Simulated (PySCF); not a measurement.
A GIAO shielding run with PySCF 2.14.0 with density-fitted response routines (density fitting, non-relativistic, gas phase) on `OC[C@H]1OCC(=O)[SiH2]1`, C4H8O3Si:

```
$ OMP_NUM_THREADS=1 python probes_run.py task.json out

{"job": {"kind": "nmr", "xc": "PBE0", "basis": "pcSseg-1"}, "charge": 0, "multiplicity": 1}
O      3.152426     0.995010    -0.365885
C      2.003239     0.661934    -0.238453
C      0.834366     1.635278    -0.208288
O     -0.314447     1.012217     0.292136
C     -0.500284    -0.298121    -0.270509
C     -1.637098    -0.953341     0.506205
O     -2.857242    -0.287262     0.323789
Si     1.231481    -1.104075    -0.119456
H      1.042993     2.502112     0.421650
H      0.679478     1.981675    -1.244974
H     -0.820757    -0.183166    -1.319206
H     -1.786347    -1.974241     0.149300
H     -1.368324    -0.981621     1.571551
H     -2.709044     0.643312     0.531634
H      1.452798    -1.680110     1.201797
H      1.589164    -1.960658    -1.242702
```

Hardware: 1 thread of an Arm Neoverse V2, shared host. The job also computes population analyses, field gradients, ring-centre shieldings.

Task: How large is the calculation?

Result: 70 electrons, 183 basis functions and 972 auxiliary functions.

Task: How long does it take, and how much memory does it need?

Result: 29 s of wall time, with 15 SCF cycles and 5 response iterations; peak memory 0.82 GiB. Times on a shared host scatter by some tens of per cent.
